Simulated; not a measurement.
Values are calculated unless marked as measured or tabulated.
Coulomb parameter of the 5f shell of neutral fermium in the model configuration [Rn] 5f10.5 7s2 7p1.5, as a second difference U = [E(n + 0.25) + E(n - 0.25) - 2 E(n)] / (0.25)^2 with all orbitals relaxed. "Bare": the charge of the atom changes with n. "Screened": the 7p shell takes up the change at fixed total charge, which measures U(5f,5f) + U(7p,7p) - 2 U(5f,7p). Level of theory: Dirac Kohn-Sham, PBE, spin-unpolarised, spherical densities, point nucleus; open shells are shared between the two j in proportion to 2j + 1 (a radial shooting solver on a logarithmic mesh with Libxc functionals).

| case | configuration | E - E(n) (eV) |
|---|---|---|
| start | [Rn] 5f10.5 7s2 7p1.5 | 0.000 |
| bare +0.25 | [Rn] 5f10.75 7s2 7p1.5 | -3.574 |
| bare -0.25 | [Rn] 5f10.25 7s2 7p1.5 | 4.355 |
| screened +0.25 | [Rn] 5f10.75 7s2 7p1.25 | -3.127 |
| screened -0.25 | [Rn] 5f10.25 7s2 7p1.75 | 3.543 |

U(bare) = 12.491 eV, U(screened by 7p) = 6.666 eV, against the Slater integral F0(5f,5f) = 23.181 eV with frozen orbitals. The step up makes a negative ion, whose loosely bound charge lowers the bare value.

Cost: 5 timed runs behind this needed 0.25 to 0.26 s of wall time each (median 0.26 s), on one thread (processor not recorded).
